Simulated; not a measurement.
Results of a calculation; reference values are marked as such.
Species: Al4+. Configuration: 1s1.75 2s2 2p5 3p0.25 (fractional occupations, a model configuration). Code: a radial shooting solver on a logarithmic mesh with Libxc functionals. Model: non-relativistic Kohn-Sham, PBEsol, spin-polarised, spherical densities, point nucleus; open shells are filled with parallel spins first.

Normalised radial functions P(r) = r R(r), r in bohr:

r         2s down  2p down
0.003852   0.0904   0.0011
0.004897   0.1134   0.0017
0.006225   0.1417   0.0028
0.007851   0.1748   0.0044
0.009981   0.2161   0.0070
0.01269    0.2649   0.0111
0.01613    0.3214   0.0176
0.0205     0.3848   0.0277
0.02586    0.4505   0.0425
0.03287    0.5184   0.0657
0.04179    0.5784   0.1004
0.05312    0.6186   0.1512
0.06753    0.6223   0.2236
0.08585    0.5690   0.3234
0.1083     0.4436   0.4500
0.1376     0.2223   0.6127
0.175     -0.0924   0.8008
0.2224    -0.4749   0.9962
0.2828    -0.8674   1.1684
0.3566    -1.1766   1.2737
0.4533    -1.3389   1.2808
0.5763    -1.2915   1.1646
0.7326    -1.0535   0.9391
0.9314    -0.7131   0.6544
1.175     -0.3977   0.3894
1.493     -0.1682   0.1832
1.898     -0.0514   0.0650
2.413     -0.0104   0.0161
3.068     -0.0013   0.0025
3.869     -0.0001   0.0002
4.918     0.0000   0.0000
6.252     0.0000   0.0000

2s down: eigenvalue -180.52 eV, 1 radial node at r = 0.164 bohr, <r> = 0.598 bohr, 90 % of the charge inside 0.938 bohr. 2p down: eigenvalue -144.10 eV, 0 radial nodes, <r> = 0.555 bohr, 90 % of the charge inside 0.925 bohr.

Run time: the run behind this took 0.09 s of wall time on one thread (processor not recorded).
